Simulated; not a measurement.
A set of 12 reactions (isomerisation), with CCSD(T)/CBS values in kJ/mol:

| reaction | ΔE |
| --- | --- |
| `C[C@H]1B[C@@H]1F` → `FC1BCC1` | -78.1 |
| `C[O][Al]([F])[SH]` → `[OH][Al]([SH])[CH2]F` | 204.7 |
| `C1=CCCC=C1` → `CC=C=C=CC` | 161.5 |
| `B[SiH2][SiH](N)F` → `B[SiH2]N[SiH2]F` | -45.2 |
| `CC(F)(F)C=O` → `CO/C(F)=C/F` | 129.1 |
| `CN[SiH](N)N` → `NC(N)(N)[SiH3]` | 310.2 |
| `CSC(C)F` → `FCCCS` | 4.1 |
| `C=C(C)C(=O)Cl` → `ClC1=CCOC1` | 66.3 |
| `C[SiH](S)CS` → `C[Si](C)(S)S` | -124.5 |
| `C=C=CN` → `C=CN=C` | -44.0 |
| `B[SiH2][SiH](N)F` → `FBN([SiH3])[SiH3]` | -188.4 |
| `B1C=CC1` → `BC#CC` | 25.8 |

Program: an electronic-structure code. Geometries: PBE0-D4/def2-TZVP. ΔE: electronic, gas phase. CBS: MP2 limit from def2 TZ/QZ plus the TZ coupled-cluster correction, frozen cores. This one scheme is used for every species. Functionals use def2-TZVPP. B3LYP here is the variant with VWN-RPA as its local correlation; programs differ in this. One conformer a species, not always the lowest.

Give the mean, mean absolute and largest difference (level minus CCSD(T)/CBS, kJ/mol) for: r2SCAN-D4, ωB97X-V, PBE, r2SCAN, B3LYP, HF/def2-TZVPP, SCS-MP2/def2-TZVPP, CCSD(T)/def2-TZVPP, HF/def2-QZVPP, MP2/def2-QZVPP, SCS-MP2/def2-QZVPP, HF/CBS(def2), MP2/CBS(def2), CCSD/CBS(def2). (Estimate.)

Computed: 
| level | mean | mean absolute | largest |
| --- | --- | --- | --- |
| r2SCAN-D4 | 0.9 | 8.2 | -23.3 |
| ωB97X-V | 0.8 | 4.7 | 11.9 |
| PBE | 0.3 | 16.3 | -34.9 |
| r2SCAN | 0.9 | 8.4 | -24.9 |
| B3LYP | -2.1 | 10.8 | -39.7 |
| HF/def2-TZVPP | -3.0 | 11.6 | -34.8 |
| SCS-MP2/def2-TZVPP | -2.1 | 6.0 | -19.0 |
| CCSD(T)/def2-TZVPP | -1.6 | 2.6 | -7.0 |
| HF/def2-QZVPP | -2.7 | 12.0 | -34.5 |
| MP2/def2-QZVPP | 0.6 | 5.5 | -13.5 |
| SCS-MP2/def2-QZVPP | -1.1 | 5.3 | -15.0 |
| HF/CBS(def2) | -2.7 | 12.1 | -34.4 |
| MP2/CBS(def2) | 1.1 | 5.5 | 11.7 |
| CCSD/CBS(def2) | 0.2 | 2.5 | -7.3 |

The largest T1 diagnostic in the set is 0.014, for `C=C(C)C(=O)Cl` (customary mark 0.02).

CCSD(T)/CBS is a level of theory with its own doubt, and the functionals carry their triple-zeta basis error, so these figures describe this set and don't rank the functionals.

Wall times of runs on species here (9 to 14 atoms): PBE0-D4/def2-TZVPP single point (23 runs), 0.9 to 11 s each on 2 to 4 threads, plus one NVIDIA H100 GPU for one of the runs; CCSD(T)/def2-TZVPP single point (23 runs), 2.5 s to 19 min each on 2 to 4 threads, plus one NVIDIA H100 GPU for 2 of the runs. They ran on various AMD EPYC, Arm Neoverse and Intel Xeon processors (where recorded). Some hosts and some GPUs were shared, so the times are rough. The program was a development build.
